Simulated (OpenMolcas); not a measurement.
## Pa3+: moving or changing the point charges

Pa3+ among 6 point charges of -0.5 e arranged as a tetragonal octahedron (D4h), 2.47 Å from the ion, with the axial distance 2.272 Å.
```
   2.4700    0.0000    0.0000  -0.50
   0.0000    2.4700    0.0000  -0.50
  -2.4700    0.0000    0.0000  -0.50
   0.0000   -2.4700    0.0000  -0.50
   0.0000    0.0000    2.2724  -0.50
   0.0000    0.0000   -2.2724  -0.50
```

* Program: OpenMolcas
* Method: SS-CASPT2, IPEA 0.25 Eh, imaginary shift 0.1 Eh (closed shells correlated: 6s 6p)
* Basis: ANO-RCC-VTZP [9s8p6d4f2g1h]
* Scalar Hamiltonian: DKH2, point nucleus
* Active space: 2 electrons in 7 orbitals (5f)
* State averaging: 2S+1 = 3 even, 21 roots; 2S+1 = 1 even, 28 roots kept (CI in the orbitals of an earlier block)
* Spin-orbit coupling: state interaction with AMFI integrals over the reference wave functions

Runs around this geometry, states (labels of D4, the rotations of D4h). Energies in cm-1 above the lowest state or level, χT in cm3 K/mol.

```json
{"R (Å)": "2.47", "q (e)": "-0.25", "Ground state": "3E", "First state of that spin": "3A2 250", "First gap with spin-orbit (degeneracies)": "20 (1, 1)", "Width of lowest J": "499", "χT at 300 K": "1.618"}
{"R (Å)": "2.47", "q (e)": "-0.5", "Ground state": "3E", "First state of that spin": "3A2 410", "First gap with spin-orbit (degeneracies)": "55 (1, 1)", "Width of lowest J": "961", "χT at 300 K": "1.497"}
{"R (Å)": "2.64", "q (e)": "-0.5", "Ground state": "3E", "First state of that spin": "3A2 370", "First gap with spin-orbit (degeneracies)": "22 (1, 1)", "Width of lowest J": "748", "χT at 300 K": "1.560"}
{"R (Å)": "2.9", "q (e)": "-0.5", "Ground state": "3E", "First state of that spin": "3A2 330", "First gap with spin-orbit (degeneracies)": "11 (1, 1)", "Width of lowest J": "514", "χT at 300 K": "1.634"}
```

Taking the width of the lowest J multiplet as R^-n, n = -ln(514 / 961) / ln(2.9 / 2.47) = 3.9 between the shortest and longest distance.

Scaling the charges by -0.25 / -0.5 = 0.50 scales the width of the lowest J multiplet by 499 / 961 = 0.52; with fixed orbitals a first-order splitting would follow the charge.

Roots that are degenerate in the reference are averaged as groups; the widest CASPT2 spread within a group is 15 cm-1 (the 2-fold group of multiplicity 1 near 4000 cm-1 above the lowest state of its run, R = 2.9, q = -0.5). Shifts and gaps below about the spread of the groups concerned are not significant. Over all roots computed the reference weight is 0.82 to 0.93 in R = 2.47 in q = -0.25, 0.82 to 0.93 in R = 2.47 in q = -0.5, 0.82 to 0.93 in R = 2.64 in q = -0.5, 0.82 to 0.93 in R = 2.9 in q = -0.5; the roots of lowest weight are the least certain, and an intruder state may touch them. This is an electrostatic model: the charges have no orbitals. No measured value stands beside these numbers.

Timing: 4 timed runs behind this took 23 to 35 s of wall time each, on one thread of various AMD EPYC, Arm Neoverse and Intel Xeon processors (where recorded). Launch command: `OMP_NUM_THREADS=1 MOLCAS_MEM=2252 MOLCAS_PROJECT=a pymolcas a.inp > a.log`. Some hosts were shared with other jobs, which can slow a run.
